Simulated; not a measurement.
# Which is lower?

The two ends of one reaction step of CH8N2Si, singlet (PBE0-D4/def2-TZVP).

A:

```
atom    x (Å)    y (Å)    z (Å)
 Si1  -0.5309   0.7790   0.6576
  N2   0.4175  -0.6425   0.6504
  C3   0.4526  -1.6123  -0.4211
  N4  -0.1526   1.7259  -0.7174
  H5   0.7714   2.0905  -0.8790
  H6  -0.2387   1.3787   1.9922
  H7  -2.0078   0.5904   0.5358
  H8   0.7523  -0.9871   1.5351
  H9  -0.2361  -2.4530  -0.2671
 H10   0.1754  -1.1232  -1.3574
 H11   1.4593  -2.0204  -0.5566
 H12  -0.8625   2.2742  -1.1724
```

B:

```
12
angstrom
Si -0.7381 1.0000 0.5802
N 0.6580 -0.3181 0.4421
C 0.3976 -1.3200 -0.6088
N -0.3882 1.7791 -0.7836
H 1.4306 0.2800 0.1482
H -0.3642 1.4800 1.9585
H -1.8992 0.0680 0.8131
H 0.9044 -0.7536 1.3266
H -0.4434 -1.9406 -0.3024
H 0.1304 -0.7692 -1.5099
H 1.2741 -1.9445 -0.7857
H -0.9618 2.4388 -1.2785
```

Program: an electronic-structure code. Basis: def2-TZVPP. Cores are frozen in the correlated methods. B3LYP uses VWN-RPA correlation.

(1) Which structure is lower at CCSD(T), and by how much? (Judge from chemistry; the value comes from the calculation.)

The T1 diagnostic stays at or below 0.013.

## Answers

(1) Computed: A, by 43.20 kcal/mol (electronic energy, against the other). By their contacts, A is CH₈N₂Si ([CH3][NH][SiH2][NH2]) and B is CH₈N₂Si ([CH3][NH2][SiH2][NH]).

All methods give the same order:

| method | E(B) − E(A) (kcal/mol) |
| --- | --- |
| SPW92 | 40.60 |
| PBE-D4 | 40.59 |
| BLYP-D4 | 40.84 |
| r2SCAN-D4 | 42.58 |
| B97M-V | 42.92 |
| PBE0-D4 | 43.74 |
| B3LYP-D4 | 43.61 |
| r2SCAN0-D4 | 44.78 |
| BHLYP-D4 | 46.92 |
| CAM-B3LYP-D4 | 45.31 |
| wB97X-V | 45.07 |
| wB97M-V | 44.01 |
| B2PLYP | 43.60 |
| PBE-QIDH | 44.77 |
| RPA on PBE | 42.18 |
| HF | 50.76 |
| MP2 | 42.91 |
| CCSD | 44.76 |
| CCSD(T) | 43.20 |

Labels in which every atom is bracketed show which atoms are joined, not bond orders.

For scale, one of the runs: CCSD(T)/def2-TZVPP, 247 basis functions (an equivalent command: `dft run in.yaml --threads 4`). Hardware: 4 CPU threads, shared host. Wall time 99 s; peak host memory 5.1 GiB.
